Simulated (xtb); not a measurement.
xtb input:

```bash
xtb mol.xyz --gfn 2 --sp --chrg 0 --uhf 1
```
mol.xyz:
```
22

C     -1.88863079    -1.24266507    -0.06809613
C     -1.02916366    -0.40157587     0.79898134
C     -0.00399015     0.51536515     0.05542972
C      0.82103972     1.26021842     1.10958576
C     -0.76129125     1.53854410    -0.79757782
C      0.90957554    -0.30949074    -0.87321768
C      1.71769136    -1.42549641    -0.21576130
H     -2.80978173    -0.86091016    -0.48576049
H     -1.57606039    -2.23091056    -0.37632540
H     -1.65226655     0.25660106     1.41339952
H     -0.46836077    -1.03573987     1.49087177
H      0.17819920     1.89171037     1.72690827
H      1.56591854     1.90401000     0.63563456
H      1.34485116     0.57308207     1.77559951
H     -0.06433987     2.21422114    -1.29868561
H     -1.36098876     1.04649423    -1.56513075
H     -1.43017924     2.14438681    -0.18167475
H      0.29046967    -0.73964910    -1.66545307
H      1.59647546     0.38486962    -1.36778175
H      2.38092963    -1.04583585     0.56296915
H      1.07324290    -2.18159995     0.23589180
H      2.34050611    -1.93012710    -0.95652584
```

Which total energy does the run end on?

-22.55998 Eh (GFN2-xTB).
